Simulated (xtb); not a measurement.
B(Me)2(vinyl) (C4H9B), SMILES C=CB(C)C. All values are semi-empirical tight-binding results from xtb (GFN2-xTB unless named), good for trends rather than for accurate numbers. Coordinates come from a GFN2-xTB optimisation. One conformer was computed; it need not be the lowest.

Computed properties:
- orbital gap = 3.73 eV
- dipole moment = 0.10 D
- zero-point energy = 73.8 kcal/mol
- G − E(el) at 298.15 K (modified RRHO) = 54.1 kcal/mol
- static polarisability (D4 model) = 61.6 bohr³
- solvation energy, GFN2-xTB/ALPB(water) = -0.5 kcal/mol
- solvation energy, GFN2-xTB/ALPB(acetonitrile) = -3.8 kcal/mol

Computed IR lines (harmonic; lines under 4 % of the strongest left out, lines within 3 cm⁻¹ merged):
ν (cm⁻¹): 862 (s), 870 (m), 931 (w), 1007 (m), 1041 (w), 1148 (vs), 1197 (vs), 1307 (w), 1381 (m), 1386 (w), 1419 (w), 1651 (m), 2992 (m), 3006 (m), 3024 (m), 3029 (m), 3038 (s), 3071 (m), 3099 (m) (against the strongest line: vs over 80 %, s over 45 %, m over 15 %, w over 4 %, vw less)
